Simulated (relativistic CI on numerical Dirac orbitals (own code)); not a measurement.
Radial Dirac CI calculation of Sr I.

Command:

```sh
python run_levels.py task.json out
```

Input:

```
atom Sr  Z=38  charge=0  electrons=38
nucleus A=88  rms_radius_fm=4.2240
hamiltonian dirac-coulomb  breit=on  qed=on  c_scale=1
orbitals kli  potential=per-configuration
slater_scale 1
correlation none
mixing on
grid step=0.0125 r_max=201.2
scf mixing=0.4 start=green max_iterations=150 tolerance=0.0001 node_fill=0.01
configurations
  [Kr] 5s2
  [Kr] 5s 5p
  [Kr] 5p2
end
```

Output:

```
SCF 1: [Kr] 5s2
 iter      energy (Ha)   residual   last orbital (Ha)
    1     -3175.271797   9.21e-01     -0.17941
    2     -3177.782547   2.95e-01     -0.16986
    3     -3178.048247   9.19e-02     -0.17579
    4     -3178.063941   1.91e-02     -0.18225
    5     -3178.064435   4.77e-03     -0.18082
    6     -3178.064365   1.38e-03     -0.18088
    7     -3178.064419   2.04e-05     -0.18090
SCF 2: [Kr] 5s 5p
 iter      energy (Ha)   residual   last orbital (Ha)
    1     -3175.229947   8.97e-01     -0.10524
    2     -3177.723138   2.94e-01     -0.10750
    3     -3177.992018   9.02e-02     -0.11451
    4     -3178.007235   1.89e-02     -0.11980
    5     -3178.007742   4.68e-03     -0.11949
    6     -3178.007669   1.28e-03     -0.11952
    7     -3178.007724   4.86e-05     -0.11959
SCF 3: [Kr] 5p2
 iter      energy (Ha)   residual   last orbital (Ha)
    1     -3175.144382   8.83e-01     -0.10524
    2     -3177.624192   2.93e-01     -0.11203
    3     -3177.896085   8.83e-02     -0.12146
    4     -3177.910585   1.95e-02     -0.12716
    5     -3177.911179   4.82e-03     -0.12652
    6     -3177.911102   1.06e-03     -0.12647
    7     -3177.911147   5.27e-05     -0.12652
orbital energies (Ha): 3p1/2 -9.8237  3p3/2 -9.4388  3d3/2 -4.8777  3d5/2 -4.8105  4s -1.5342  4p1/2 -0.9014  4p3/2 -0.8598  5s -0.1809
configuration averages (Ha): Dirac-Coulomb, Breit, QED
  5s2                          -3178.064419    1.718921    1.150916
  5s 5p                        -3178.007724    1.718927    1.150832
  5p2                          -3177.911147    1.718936    1.150724
levels: no., configuration, term, J, E (cm-1), weight
   1 5s2                    1S   0                0.0  0.92
   2 5s 5p                  3P*  0            12425.5  1.00
   3 5s 5p                  3P*  1            12609.5  1.00
   4 5s 5p                  3P*  2            12976.5  1.00
   5 5s 5p                  1P*  1            27824.8  1.00
   6 5p2                    3P   0            35215.2  1.00
   7 5p2                    3P   1            35369.9  1.00
   8 5p2                    3P   2            35673.8  1.00
   9 5p2                    1D   2            39932.5  1.00
  10 5p2                    1S   0            50647.3  0.92
lowest total energy -3175.213376 Ha
end: converged
```

Against the reference input this run has: node fill of the KLI weights 0.01, SCF tolerance 0.0001. The reference run ends at -3175.214494 Ha with Breit and QED terms.

With so few configurations and no correlation, terms lie too far apart (by 10 to 50 % or more near neutrality), their order can be wrong, and levels of other configurations are missing.
